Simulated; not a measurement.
Species: the hassium ion Hs3+. Configuration: [Rn] 5f14 6d4 7s1. Calculated with a radial shooting solver on a logarithmic mesh with Libxc functionals: scalar-relativistic Kohn-Sham, RPBE, spin-polarised, spherical densities, finite nucleus; open shells are filled with parallel spins first (spin-orbit coupling, left out, can overturn this in heavy ions); Fermi nuclear charge, rms radius 5.97 fm (estimated from 0.836 A^(1/3) + 0.57 fm).

Unscreened Slater integrals over Kohn-Sham orbitals (cm^-1). They are taken over the spin-up orbitals.

F0(7s,7s): 83996
F0(7s,6d): 93033
G2(7s,6d): 33583
F0(7s,5f): 106160
G3(7s,5f): 5602.6
F0(7s,6p): 100280
G1(7s,6p): 12774
F0(6d,6d): 109960
F2(6d,6d): 59476
F4(6d,6d): 40082
F0(6d,5f): 136180
F2(6d,5f): 41385
F4(6d,5f): 20824
G1(6d,5f): 15668
G3(6d,5f): 13583
G5(6d,5f): 10806
F0(6d,6p): 125380
F2(6d,6p): 62023
G1(6d,6p): 69429
G3(6d,6p): 43864
F0(5f,5f): 247450
F2(5f,5f): 125340
F4(5f,5f): 83128
F6(5f,5f): 61588
F0(5f,6p): 179220
F2(5f,6p): 73495
G2(5f,6p): 38226
G4(5f,6p): 29849
F0(6p,6p): 153600
F2(6p,6p): 84395

Derived for the open shells (J is the average intra-shell exchange parameter used in DFT+U). 6d: Racah B = F2/49 - 5 F4/441 = 759.4 cm^-1, C = 35 F4/441 = 3181 cm^-1, C/B = 4.19, F4/F2 = 0.674, J = (F2 + F4)/14 = 7111 cm^-1.

The calculation behind this took 0.47 s of wall time on one thread (processor not recorded).
